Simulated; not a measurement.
Task: All-electron atom: Rg I in [Rn] 5f13 6d10 7p2 (a chosen configuration; the ground configuration is not known). Calculated with a radial shooting solver on a logarithmic mesh with Libxc functionals: scalar-relativistic Kohn-Sham, PBE, spin-unpolarised, spherical densities, finite nucleus; Fermi nuclear charge, rms radius 6.05 fm (estimated from 0.836 A^(1/3) + 0.57 fm). Some entries of the table are withheld. Estimate them.

orbital  occ.  eigenvalue (eV)  <r^2> (bohr^2)  <1/r> (bohr^-1)
1s          2        -187495.1       0.0001453            182.7
2s          2              (1)        0.002114            43.15
2p          6        -28747.60        0.002181            30.99
3s          2        -10163.90         0.01374            15.41
3p          6        -7691.426         0.01639            12.12
3d         10        -6159.194         0.01399              (2)
4s          2        -2891.873         0.06143            6.740
4p          6        -2091.464         0.07743            5.503
4d         10        -1508.292         0.08353            4.925
4f         14              (3)             (4)            4.567
5s          2        -747.7967          0.2377            3.189
5p          6        -481.9971          0.3178            2.617
5d         10        -270.2997          0.4082              (5)
6s          2        -136.5174             (6)            1.450
5f         13         -75.9487          0.6037            1.800
6p          6         -65.0955           1.556            1.116
6d         10         -12.7175           3.378           0.7585
7p          2          -2.9171           18.11           0.3177

Result: 
(1) 2s eigenvalue (eV): -38002.35
(2) 3d <1/r> (bohr^-1): 10.92
(3) 4f eigenvalue (eV): -962.8239
(4) 4f <r^2> (bohr^2): 0.07572
(5) 5d <1/r> (bohr^-1): 2.235
(6) 6s <r^2> (bohr^2): 0.9901

Time and hardware: the run behind this took 0.21 s of wall time on one thread (processor not recorded).
